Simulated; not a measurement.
```yaml
crystal:
  periodic: [false, false, false]
  atoms:
    - {symbol: C, position_ang: [-1.244177, -0.758268, 1.220927]}
    - {symbol: O, position_ang: [-0.089656, -0.034217, 0.837296]}
    - {symbol: C, position_ang: [0.074334, 0.079509, -0.508488]}
    - {symbol: F, position_ang: [-0.892590, 0.879633, -1.067459]}
    - {symbol: C, position_ang: [1.440787, 0.701475, -0.759185]}
    - {symbol: F, position_ang: [1.693649, 0.685733, -2.087586]}
    - {symbol: F, position_ang: [1.463897, 1.979253, -0.341520]}
    - {symbol: H, position_ang: [-1.248849, -1.753040, 0.759558]}
    - {symbol: H, position_ang: [-1.203165, -0.862636, 2.303359]}
    - {symbol: H, position_ang: [-2.154470, -0.223782, 0.939948]}
    - {symbol: H, position_ang: [0.010542, -0.891905, -1.022401]}
    - {symbol: H, position_ang: [2.226696, 0.143045, -0.240549]}
basis:
  gaussian: {orbitals: x2c-TZVPPall}
total_charge: -1
magnetization: {spin_polarized: true, initial_magnetization: 1}
hamiltonian: {xc: {name: B3LYP5}}
output: {forces: true}
```

```sh
$ dft run in.yaml --threads 8 --pin off --events-out ev --progress --plain --max-ram 18278MiB
```

Output, abridged:

```
Functional definition: B3LYP5
1454 factors; their error is unknown
mean field evaluation 1: about -13392.2749 eV, gradient 3.1e1 eV
mean field evaluation 2: about -13386.6267 eV, gradient 4.4e1 eV
mean field evaluation 4: about -13397.0274 eV, gradient 3.5e0 eV
mean field evaluation 8: about -13397.0821 eV, gradient 2.2e-1 eV
mean field evaluation 16: about -13397.0905 eV, gradient 1.6e-3 eV
mean field -13397.09049978 eV, -492.3339949930 hartree, gradient 4.6e-5 eV, S^2 0.750675; 4 other end points of the search recorded, 0 dependent functions left out
reference -13397.09075011 eV, -492.3340041923 hartree; 30, 29 occupied and 257, 258 virtual orbitals, 1454 factors
Total energy: -13397.09075011 eV, -492.3340041923 hartree
Relativity: scalar
Atom 0 at    -1.244177    -0.758268     1.220927 Å, force    -0.020912    -0.179169     0.120518 eV/Å
Atom 1 at    -0.089656    -0.034217     0.837296 Å, force     0.330030     0.129410     0.198682 eV/Å
Atom 2 at     0.074334     0.079509    -0.508488 Å, force     1.310848     0.110444     0.136109 eV/Å
Atom 3 at    -0.892590     0.879633    -1.067459 Å, force    -0.803094     0.512938    -0.617860 eV/Å
Atom 4 at     1.440787     0.701475    -0.759185 Å, force    -1.416753    -0.937879     0.379039 eV/Å
Atom 5 at     1.693649     0.685733    -2.087586 Å, force     0.340764     0.102819    -0.917849 eV/Å
Atom 6 at     1.463897     1.979253    -0.341520 Å, force     0.460218     1.153323     0.350430 eV/Å
Atom 7 at    -1.248849    -1.753040     0.759558 Å, force    -0.031780    -0.343934    -0.171573 eV/Å
Atom 8 at    -1.203165    -0.862636     2.303359 Å, force     0.041443    -0.032312     0.535443 eV/Å
Atom 9 at    -2.154470    -0.223782     0.939948 Å, force    -0.501776     0.160864    -0.129592 eV/Å
Atom 10 at     0.010542    -0.891905    -1.022401 Å, force    -0.059332    -0.406132    -0.097993 eV/Å
Atom 11 at     2.226696     0.143045    -0.240549 Å, force     0.350344    -0.270371     0.214646 eV/Å
Dipole moment:     0.512404     0.580866    -0.391881 e Å
```

Run time 8.5 s (8 threads of an Arm Neoverse V2 on a shared host); peak host memory 1.1 GiB.
